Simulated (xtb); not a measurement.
The aim was a calculation of C3H3N2 (SMILES [c]1c[nH]cn1), doublet, geometry from GFN2-xTB, atoms displaced at random by about 0.06 Å a coordinate with GFN2-xTB (xtb).

Input for xtb:
```
$ xtb mol.xyz --gfn 2 --chrg 0 --uhf 1 --ohess --iterations 3 --json

# file mol.xyz
8

C      0.65716931    -1.11273180     0.06419415
C      1.17946999     0.26286901     0.00931671
N      0.02208636     1.02601308     0.04460695
C     -1.05503135     0.22406397    -0.01844876
N     -0.71729736    -1.04061539    -0.02224863
H      2.21066326     0.56757654     0.01407143
H      0.05948330     2.19500296     0.01921522
H     -2.04960740     0.64281393     0.09381504
```

The log (banner, timings and long lists left out):

```
          :  Broyden damping             0.4000000          :
          :  net charge                          0          :
          :  unpaired electrons                  1          :
          ...................................................

 iter      E             dE          RMSdq      gap      omega  full diag
   1    -13.7164679 -0.137165E+02  0.463E+00    4.33       0.0  T
   2    -13.7642538 -0.477859E-01  0.371E+00    2.77       1.0  T
   3    -13.8002409 -0.359871E-01  0.217E+00    3.79       1.0  T

   *** convergence criteria cannot be satisfied within 3 iterations ***

         #    Occupation            Energy/Eh            Energy/eV
      -------------------------------------------------------------
         1        2.0000           -0.6821251             -18.5616
       ...           ...                  ...                  ...
         7        2.0000           -0.5289733             -14.3941
         8        2.0000           -0.4945977             -13.4587
         9        2.0000           -0.4803984             -13.0723
        10        2.0000           -0.4298889             -11.6979
        11        2.0000           -0.3947406             -10.7414
ERROR STOP

Error termination. Backtrace:
        12        2.0000           -0.3780021             -10.2860
        13        1.0000           -0.3504220              -9.5355 (HOMO)
        14                         -0.2111945              -5.7469 (LUMO)
        15                         -0.1839085              -5.0044
        16                         -0.1164708              -3.1693
        17                          0.0833794               2.2689
        18                          0.1370174               3.7284
       ...                                ...                  ...
        23                          0.4875205              13.2661
      -------------------------------------------------------------
                  HL-Gap            0.1392276 Eh            3.7886 eV
             Fermi-level           -0.3225102 Eh           -8.7759 eV

########################################################################
[ERROR] Program stopped due to fatal error
-3- Single point calculation terminated
-2- xtb_calculator_singlepoint: Electronic structure method terminated
-1- scf: Self consistent charge iterator did not converge
########################################################################

abnormal termination of xtb
```

Task: Why isn't this the intended calculation, and what should change?

Result: --iterations 3 is too few SCF cycles. The run doesn't converge: `-1- scf: Self consistent charge iterator did not converge`. Mend: leave the default.
```diff
-$ xtb mol.xyz --gfn 2 --chrg 0 --uhf 1 --ohess --iterations 3 --json
+$ xtb mol.xyz --gfn 2 --chrg 0 --uhf 1 --ohess --json
```
The mended run converges to -13.67886 Eh.
